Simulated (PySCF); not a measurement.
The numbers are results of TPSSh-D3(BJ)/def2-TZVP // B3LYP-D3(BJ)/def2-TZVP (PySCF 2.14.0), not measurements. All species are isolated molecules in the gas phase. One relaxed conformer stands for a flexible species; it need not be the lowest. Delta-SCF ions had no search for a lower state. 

Reference species (SMILES): `O=CC(C)=O` (O–C–C–O torsion 180°) (neutral, multiplicity 1).

```
Item                                      Value
--------------------------------------  -------
S1 oscillator strength                    0.000
vertical ionisation energy (Delta-SCF)  9.56 eV
HOMO–LUMO gap                           3.37 eV
```

After one change: the S1 oscillator strength stays essentially unchanged; the vertical ionisation energy (Delta-SCF) rises by 1.34 eV; the HOMO–LUMO gap increases by 1.47 eV.

Name the change that produced these shifts. The new species is one of these.
(A) `CC(=O)C#N`
(B) `[C-]#[N+]C(C)=O`
(C) `C#CC(C)=O`
(D) `C=CC(C)=O` (C–C–C–O torsion 0°)

A, `CC(=O)C#N`
